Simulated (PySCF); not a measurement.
FHZn. Atoms are numbered in the order given.

```xyz
3

Zn     0.0000     0.0000    -0.3560
H      0.0000     0.0000    -1.8629
F      0.0000     0.0000     1.3936
```
Charge 0, spin multiplicity 1.

The structure is a stationary point at PBE0-D3(BJ)/def2-TZVP.

Calculation: HF/def2-TZVPD (PySCF).

Mulliken values depend strongly on the basis, most of all with diffuse functions as here. ESP charges are fitted to the potential on shells at 1.4 to 2.0 van der Waals radii. Atomic charges (e):

```json
[
 {"atom": "Zn1", "IAO": "1.35", "Mulliken": "0.79", "meta-Löwdin": "1.28", "ESP fit": "1.01"},
 {"atom": "H2", "IAO": "-0.49", "Mulliken": "-0.07", "meta-Löwdin": "-0.42", "ESP fit": "-0.40"},
 {"atom": "F3", "IAO": "-0.86", "Mulliken": "-0.72", "meta-Löwdin": "-0.85", "ESP fit": "-0.61"}
]
```
